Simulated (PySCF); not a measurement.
technetium atom (Tc), sextet (all electrons, no relativity).

PySCF was given this input:
```python
from pyscf import gto, scf, dft

mol = gto.M(
    atom='''
Tc    0.000000    0.000000    0.000000
''',
    basis='3-21g',
    charge=0,
    spin=5,
    verbose=5,
)

mf = dft.UKS(mol)
mf.xc = 'blyp'
mf.kernel()
```

**Question.** What does this run give for the total energy, <S^2>, dipole moment, HOMO energy?

**Answer.** 
* **total energy**: -4187.0424 Eh
* **<S^2>**: 8.754
* **dipole moment**: 0.00 D
* **HOMO energy**: -3.44 eV

These values belong to the state on which the SCF converged, which isn't shown to be the lowest. Its p and d levels are split, so its density isn't spherical: this is not the 4d5 5s2 configuration of the real atom's ground state, and the minority-spin valence electron sits at least partly in 4d.
